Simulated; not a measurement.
Species: sum formula AlBr$_{2}$Cl, net charge 0, singlet state. SMILES: [Br][Al]([Br])[Cl]

Atoms: Cl1, Al2, Br3, Br4. Bonds: Cl1-Al2, Al2-Br3, Al2-Br4.

Optimised bond lengths (Å) and angles (degrees) at several levels: r2SCAN/def2-TZVP with the program; wB97X-V/def2-TZVP with the program; MP2/def2-TZVP with the program.

```csv
coordinate,r2SCAN/def2-TZVP,wB97X-V/def2-TZVP,MP2/def2-TZVP
Cl1-Al2,2.074,2.071,2.076
Al2-Br3,2.229,2.224,2.233
Cl1-Al2-Br3,119.8,119.8,119.8
Br3-Al2-Br4,120.4,120.3,120.4
```
